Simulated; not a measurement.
All-electron atom: the oxygen ion O2+ in [He] 2s2 2p2.

Calculated with a radial shooting solver on a logarithmic mesh with Libxc functionals: Dirac Kohn-Sham, AM05, spin-unpolarised, spherical densities, point nucleus; open shells fill j = l - 1/2 first.

Energy parts (eV):
| part | energy |
|---|---|
| total | -1980.330 |
| kinetic | 1976.595 |
| electron-nucleus | -4496.146 |
| Hartree | 726.275 |
| exchange-correlation | -187.055 |

Orbitals (lengths in bohr, moments of r in powers of bohr):
| orbital | occ. | eigenvalue (eV) | <r^2> | <1/r> | small-component weight |
|---|---|---|---|---|---|
| 1s1/2 | 2 | -554.2321 | 0.05405 | 7.611 | 7.70e-04 |
| 2s1/2 | 2 | -58.0283 | 1.264 | 1.408 | 1.04e-04 |
| 2p1/2 | 2 | -43.1057 | 1.252 | 1.308 | 9.19e-05 |
| 2p3/2 | 0 | -43.0534 | 1.255 | 1.306 | 9.17e-05 |

The highest occupied level is 2p1/2 at -43.106 eV. Summed over all electrons, <r^2> = 5.141 bohr^2, which gives a Langevin (diamagnetic) susceptibility term of -4.07 x 10^-6 cm^3/mol. For comparison, the ionisation energy in NIST's Atomic Spectra Database is 54.936 eV (semi-empirical). In exact Kohn-Sham theory the highest level is minus the ionisation energy, but local and semilocal functionals leave it too shallow, through self-interaction and a potential that decays too fast; potentials with the right tail come closer. The density falls to 0.001 e/bohr^3 at r = 2.57 bohr.

Beside tabulated values, note that spin-unpolarised runs miss the spin-polarisation part of the exchange energy of open shells.

The calculation behind this took 0.06 s of wall time on one thread (processor not recorded).
